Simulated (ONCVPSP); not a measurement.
# carbon: ONCV pseudisation with PBE, non-relativistic reference atom.

- Element: C
- Generator: ONCVPSP 4.0.1
- Type: optimised norm-conserving Vanderbilt (ONCV)
- Functional: PBE
- Relativity: non-relativistic
- Frozen core: [He]
- Valence charge: 4
- Reference configuration: 2s2 2p2
- Partial waves: 2s: rc 1.10 bohr, ncon 4, nbas 7, qcut 5.9 1/bohr, 1 projector; 2p: rc 1.50 bohr, ncon 3, nbas 8, qcut 4.9 1/bohr, 2 projectors, debl 4 Ha; d scattering state at 0.13 Ha: rc 1.25 bohr, ncon 4, nbas 8, qcut 8.8 1/bohr, 3 projectors, debl 1 Ha
- Local potential: polynomial inside 0.75 bohr (lpopt 5, dvloc0 4 Ha)
- Core correction: polynomial model core, fcfact 0.75

All-electron outer shells of the reference configuration (PBE, non-relativistic, ld1.x):

```csv
shell,level (eV),outermost node (bohr),outermost maximum (bohr)
1s,-273.26,–,0.17
2s,-13.74,0.38,1.22
2p,-5.29,–,1.20
```

Question: Estimate the cutoffs (Ha) at which the residual kinetic energy of the hardest occupied pseudo-wave falls to 1 and 0.1 mHa per electron.

Answer: 38 Ha and 105 Ha. The cutoffs count occupied waves only; projector 2 of the p channel, the hardest unoccupied one, needs 115 Ha at the loose tolerance.

Question: Does the potential have ghost states?

Answer: No bound ghost flagged; GHOST(+) flags only above 600 eV.

Question: Which valence shell sets the plane-wave cutoff?

Answer: 2p: 38 Ha for 1 mHa per electron, against 20 Ha for 2s.

Question: Tests: 2s2 2p1; 2s2 2p0; 2s1 2p0; 2s2 2p1.5. Which has the largest error in its energy relative to the reference configuration, and how large is it?

Answer: 2s1 2p0, with +566 meV (all-electron minus pseudo) on +83.20 eV.

The ONCVPSP run behind this took 4.2 s of wall time on one thread (processor not recorded).
